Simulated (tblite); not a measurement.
Parent: `[SiH3:1][S:2][C@H:3]1[CH2:4][C:5]12[CH2:6][CH2:7]2` with Si1–S2–C3–C4 -159°, C5H10SSi.

Computed geometry: GFN2-xTB, gas phase. One conformer each, not checked by frequencies here.

| coordinate of the parent | value |
| --- | --- |
| Si1–S2 | 2.139 Å |
| S2–C3 | 1.806 Å |
| C3–C4 | 1.512 Å |
| C4–C5 | 1.480 Å |
| C5–C6 | 1.480 Å |
| C6–C7 | 1.512 Å |
| C3–C5 | 1.476 Å |
| C5–C7 | 1.478 Å |
| Si1–S2–C3 | 99.5° |
| S2–C3–C4 | 118.2° |
| S2–C3–C5 | 120.2° |
| C4–C3–C5 | 59.4° |
| C3–C4–C5 | 59.1° |
| C4–C5–C6 | 138.4° |
| C4–C5–C7 | 137.0° |
| C6–C5–C7 | 61.5° |
| C3–C5–C4 | 61.5° |
| C3–C5–C6 | 137.3° |
| C3–C5–C7 | 137.6° |
| C5–C6–C7 | 59.2° |
| C5–C7–C6 | 59.3° |

**Question.** How does the shared frame change in `[SiH3:1][O:2][C@@H:3]1[CH2:4][C@@:5]12[CH2:6][C@H:7]2[S:8][SiH3:9]` with Si1–O2–C3–C4 -178°, C6–C7–S8–Si9 164°, C5H12OSSi2? Atoms pair as Si1 = Si9, S2 = S8, C3 = C7, C4 = C6, C5 = C5, C6 = C4, C7 = C3 (parent first).

**Answer.** 
```
   parent   relative  value in the relative  change
   Si1–S2     Si9–S8                2.143 Å  +0.004
    S2–C3      S8–C7                1.805 Å  -0.001
    C3–C4      C7–C6                1.510 Å  -0.002
    C4–C5      C6–C5                1.482 Å  +0.002
    C5–C6      C5–C4                1.487 Å  +0.007
    C6–C7      C4–C3                1.512 Å   0.000
    C3–C5      C7–C5                1.476 Å   0.000
    C5–C7      C5–C3                1.481 Å  +0.003
Si1–S2–C3  Si9–S8–C7                  99.4°    -0.1
 S2–C3–C4   S8–C7–C6                 118.4°    +0.2
 S2–C3–C5   S8–C7–C5                 120.8°    +0.6
 C4–C3–C5   C6–C7–C5                  59.5°    +0.1
 C3–C4–C5   C7–C6–C5                  59.1°     0.0
 C4–C5–C6   C6–C5–C4                 137.8°    -0.6
 C4–C5–C7   C6–C5–C3                 137.5°    +0.5
 C6–C5–C7   C4–C5–C3                  61.3°    -0.2
 C3–C5–C4   C7–C5–C6                  61.4°    -0.1
 C3–C5–C6   C7–C5–C4                 136.5°    -0.8
 C3–C5–C7   C7–C5–C3                 139.1°    +1.5
 C5–C6–C7   C5–C4–C3                  59.2°     0.0
 C5–C7–C6   C5–C3–C4                  59.6°    +0.3
```

Of the parent's bonds, C5–C6 changes most (+0.007 Å). Bonds of the relative outside the shared frame: Si1–O2 1.625, O2–C3 1.378 Å. Point group C1 → C1.

**Question.** How does the shared frame change in `[CH2:1]=[CH:2][C@@H:3]1[CH2:4][C@@:5]12[CH2:6][C@H:7]2[S:8][SiH3:9]` with C1–C2–C3–C4 -144°, C6–C7–S8–Si9 -75°, C7H12SSi? Atoms pair as Si1 = Si9, S2 = S8, C3 = C7, C4 = C6, C5 = C5, C6 = C4, C7 = C3 (parent first).

**Answer.** 
```
   parent   relative  value in the relative  change
   Si1–S2     Si9–S8                2.141 Å  +0.002
    S2–C3      S8–C7                1.806 Å   0.000
    C3–C4      C7–C6                1.514 Å  +0.002
    C4–C5      C6–C5                1.480 Å   0.000
    C5–C6      C5–C4                1.476 Å  -0.004
    C6–C7      C4–C3                1.523 Å  +0.011
    C3–C5      C7–C5                1.474 Å  -0.002
    C5–C7      C5–C3                1.489 Å  +0.011
Si1–S2–C3  Si9–S8–C7                  99.3°    -0.2
 S2–C3–C4   S8–C7–C6                 119.6°    +1.4
 S2–C3–C5   S8–C7–C5                 119.9°    -0.3
 C4–C3–C5   C6–C7–C5                  59.3°    -0.1
 C3–C4–C5   C7–C6–C5                  59.0°    -0.1
 C4–C5–C6   C6–C5–C4                 138.4°     0.0
 C4–C5–C7   C6–C5–C3                 137.0°     0.0
 C6–C5–C7   C4–C5–C3                  61.8°    +0.3
 C3–C5–C4   C7–C5–C6                  61.7°    +0.2
 C3–C5–C6   C7–C5–C4                 136.9°    -0.4
 C3–C5–C7   C7–C5–C3                 137.6°     0.0
 C5–C6–C7   C5–C4–C3                  59.5°    +0.3
 C5–C7–C6   C5–C3–C4                  58.7°    -0.6
```

Of the parent's bonds, C6–C7 and C5–C7 change most and about equally (+0.011 Å). Bonds of the relative outside the shared frame: C1=C2 1.322, C2–C3 1.470 Å. Point group C1 → C1.

**Question.** How does the shared frame change in `[CH3:1][NH:2][C@@H:3]1[CH2:4][C@@:5]12[CH2:6][C@@H:7]2[S:8][SiH3:9]` with C1–N2–C3–C4 -80°, C6–C7–S8–Si9 -17°, C6H13NSSi? Atoms pair as Si1 = Si9, S2 = S8, C3 = C7, C4 = C6, C5 = C5, C6 = C3, C7 = C4 (parent first).

**Answer.** 
```json
{"parent": "Si1–S2", "relative": "Si9–S8", "value in the relative": "2.141 Å", "change": "+0.002"}
{"parent": "S2–C3", "relative": "S8–C7", "value in the relative": "1.807 Å", "change": "+0.001"}
{"parent": "C3–C4", "relative": "C7–C6", "value in the relative": "1.510 Å", "change": "-0.002"}
{"parent": "C4–C5", "relative": "C6–C5", "value in the relative": "1.483 Å", "change": "+0.003"}
{"parent": "C5–C6", "relative": "C5–C3", "value in the relative": "1.477 Å", "change": "-0.003"}
{"parent": "C6–C7", "relative": "C3–C4", "value in the relative": "1.529 Å", "change": "+0.017"}
{"parent": "C3–C5", "relative": "C7–C5", "value in the relative": "1.475 Å", "change": "-0.001"}
{"parent": "C5–C7", "relative": "C5–C4", "value in the relative": "1.484 Å", "change": "+0.006"}
{"parent": "Si1–S2–C3", "relative": "Si9–S8–C7", "value in the relative": "106.1°", "change": "+6.6"}
{"parent": "S2–C3–C4", "relative": "S8–C7–C6", "value in the relative": "124.0°", "change": "+5.8"}
{"parent": "S2–C3–C5", "relative": "S8–C7–C5", "value in the relative": "122.2°", "change": "+2.0"}
{"parent": "C4–C3–C5", "relative": "C6–C7–C5", "value in the relative": "59.6°", "change": "+0.2"}
{"parent": "C3–C4–C5", "relative": "C7–C6–C5", "value in the relative": "59.1°", "change": "0.0"}
{"parent": "C4–C5–C6", "relative": "C6–C5–C3", "value in the relative": "139.0°", "change": "+0.6"}
{"parent": "C4–C5–C7", "relative": "C6–C5–C4", "value in the relative": "137.9°", "change": "+0.9"}
{"parent": "C6–C5–C7", "relative": "C3–C5–C4", "value in the relative": "62.2°", "change": "+0.7"}
{"parent": "C3–C5–C4", "relative": "C7–C5–C6", "value in the relative": "61.4°", "change": "-0.1"}
{"parent": "C3–C5–C6", "relative": "C7–C5–C3", "value in the relative": "136.6°", "change": "-0.7"}
{"parent": "C3–C5–C7", "relative": "C7–C5–C4", "value in the relative": "136.2°", "change": "-1.4"}
{"parent": "C5–C6–C7", "relative": "C5–C3–C4", "value in the relative": "59.1°", "change": "-0.1"}
{"parent": "C5–C7–C6", "relative": "C5–C4–C3", "value in the relative": "58.7°", "change": "-0.6"}
```

Of the parent's bonds, C6–C7 changes most (+0.017 Å). Bonds of the relative outside the shared frame: C1–N2 1.452, N2–C3 1.427 Å. Point group C1 → C1.

**Question.** How does the shared frame change in `[O:1]=[CH:2][O:3][C@@H:4]1[CH2:5][C@@:6]12[CH2:7][C@@H:8]2[S:9][SiH3:10]` with O1–C2–O3–C4 -1°, C2–O3–C4–C5 142°, C7–C8–S9–Si10 -160°, C6H10O2SSi? Atoms pair as Si1 = Si10, S2 = S9, C3 = C8, C4 = C7, C5 = C6, C6 = C4, C7 = C5 (parent first).

**Answer.** 
```
   parent    relative  value in the relative  change
   Si1–S2     Si10–S9                2.143 Å  +0.004
    S2–C3       S9–C8                1.803 Å  -0.003
    C3–C4       C8–C7                1.509 Å  -0.003
    C4–C5       C7–C6                1.481 Å  +0.001
    C5–C6       C6–C4                1.480 Å   0.000
    C6–C7       C4–C5                1.509 Å  -0.003
    C3–C5       C8–C6                1.478 Å  +0.002
    C5–C7       C6–C5                1.482 Å  +0.004
Si1–S2–C3  Si10–S9–C8                  98.5°    -1.0
 S2–C3–C4    S9–C8–C7                 119.2°    +1.0
 S2–C3–C5    S9–C8–C6                 119.5°    -0.7
 C4–C3–C5    C7–C8–C6                  59.4°     0.0
 C3–C4–C5    C8–C7–C6                  59.2°    +0.1
 C4–C5–C6    C7–C6–C4                 138.9°    +0.5
 C4–C5–C7    C7–C6–C5                 137.9°    +0.9
 C6–C5–C7    C4–C6–C5                  61.2°    -0.3
 C3–C5–C4    C8–C6–C7                  61.3°    -0.2
 C3–C5–C6    C8–C6–C4                 136.6°    -0.7
 C3–C5–C7    C8–C6–C5                 137.5°    -0.1
 C5–C6–C7    C6–C4–C5                  59.4°    +0.2
 C5–C7–C6    C6–C5–C4                  59.3°     0.0
```

Of the parent's bonds, Si1–S2, S2–C3, C3–C4, C6–C7 and C5–C7 change most and about equally (-0.003 to +0.004 Å). Bonds of the relative outside the shared frame: O1=C2 1.194, C2–O3 1.323, O3–C4 1.420 Å. Point group C1 → C1.

Run times: 5 timed runs behind this (GFN2-xTB geometry optimisation; inputs of 17 to 22 atoms) took 0.91 to 2.8 s of wall time each (median 1.8 s), on one thread of Arm Neoverse N1 or Arm Neoverse V1. The hosts were shared with other jobs, which can slow a run.
